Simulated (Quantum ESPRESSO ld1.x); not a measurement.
Species: K12+. Configuration: [He] 2s2 2p3 (the NIST ground configuration).

All-electron calculation, Dirac Kohn-Sham, PBE, spin-unpolarised, spherical densities, point nucleus; open shells are shared between the two j in proportion to 2j + 1; speed of light set to 205.554 atomic units (1.5 times the physical value, a model run). Program: ld1.x of Quantum ESPRESSO 7.5.

Energy parts (Ry):
| part | energy |
|---|---|
| total | -1018.678 |
| kinetic | 1022.190 |
| electron-nucleus | -2187.144 |
| Hartree | 189.266 |
| exchange-correlation | -42.990 |

Orbitals (lengths in bohr, moments of r in powers of bohr; r(90%) holds 90 % of the orbital's charge):
[
 {"orbital": "1s1/2", "occ.": "2", "eigenvalue (Ry)": "-292.868", "<r^4>": "0.0001991", "<r^2>": "0.008820", "r(90%)": "0.145", "<1/r>": "18.66"},
 {"orbital": "2s1/2", "occ.": "2", "eigenvalue (Ry)": "-53.7255", "<r^4>": "0.03991", "<r^2>": "0.1533", "r(90%)": "0.556", "<1/r>": "4.092"},
 {"orbital": "2p1/2", "occ.": "1", "eigenvalue (Ry)": "-49.5700", "<r^4>": "0.02900", "<r^2>": "0.1216", "r(90%)": "0.513", "<1/r>": "4.029"},
 {"orbital": "2p3/2", "occ.": "2", "eigenvalue (Ry)": "-49.4537", "<r^4>": "0.02926", "<r^2>": "0.1223", "r(90%)": "0.515", "<1/r>": "4.013"},
 {"orbital": "3s1/2", "occ.": "0", "eigenvalue (Ry)": "-20.5854", "<r^4>": "1.196", "<r^2>": "0.9062", "r(90%)": "1.29", "<1/r>": "1.634"},
 {"orbital": "3p1/2", "occ.": "0", "eigenvalue (Ry)": "-19.3232", "<r^4>": "1.154", "<r^2>": "0.8747", "r(90%)": "1.29", "<1/r>": "1.595"},
 {"orbital": "3p3/2", "occ.": "0", "eigenvalue (Ry)": "-19.2957", "<r^4>": "1.160", "<r^2>": "0.8772", "r(90%)": "1.29", "<1/r>": "1.591"}
]

The highest occupied level is 2p3/2 at -672.85 eV. The density falls to 0.001 e/bohr^3 at r = 1.10 bohr.

Timing: the calculation behind this took 0.62 s of wall time on one thread (processor not recorded).
